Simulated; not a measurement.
Neutral californium inside a hard spherical wall (all orbitals vanish at R), configuration held at [Rn] 5f10 7s2 and not refilled when levels cross. All-electron calculation, scalar-relativistic Kohn-Sham, LDA (Slater exchange, Perdew-Wang correlation), spin-polarised, spherical densities, point nucleus; open shells are filled with parallel spins first (spin-orbit coupling, left out, can overturn this in heavy ions). Program: a radial shooting solver on a logarithmic mesh with Libxc functionals. Eigenvalues in eV for spin up, with the zero of energy where the potential of the charges vanishes at infinity; a dash marks a level that is unbound or too diffuse for the functional's potential to be trusted. A positive occupied level is held by the wall or, in an anion where self-interaction has pushed it up, behind a barrier. The pressure on the wall is -dE/dV.

R (bohr)  E (hartree)  kinetic (hartree)    e(6s)    e(6p)   e(5f)   e(7s)  e(6d, empty)  e(7p, empty)  pressure (GPa)
free      -32929.8144          39984.786  -57.431  -24.969  -5.120  -4.265        -1.089        -0.953               0
20        -32929.8144          39984.786  -57.431  -24.969  -5.120  -4.265        -1.089        -0.951        < 0.0001
15        -32929.8143          39984.786  -57.430  -24.968  -5.119  -4.264        -1.086        -0.932        < 0.0001
12        -32929.8142          39984.789  -57.412  -24.950  -5.101  -4.250        -1.060        -0.837         0.00339
10        -32929.8127          39984.803  -57.325  -24.864  -5.015  -4.176        -0.958        -0.573          0.0386
8         -32929.8022          39984.886  -56.938  -24.484  -4.634  -3.806        -0.533         0.351           0.444
6         -32929.7247          39985.317  -55.549  -23.151  -3.257  -2.037         1.075         3.891            5.90
5         -32929.5589          39986.099  -53.840  -21.562  -1.530   0.894         3.257         9.131            26.2
3.5       -32928.1508          39992.396  -46.091  -14.254   6.798  19.184        14.335        37.322             466
2.5       -32920.7635          40022.490  -24.604   10.039  31.159  85.633        50.220        123.77            6600
2         -32903.7356          40084.929   10.346   54.641  66.594  200.26        112.54        260.31           35200

Timing: 11 timed runs behind this needed 0.39 to 0.76 s of wall time each (median 0.43 s), on one thread (processor not recorded).
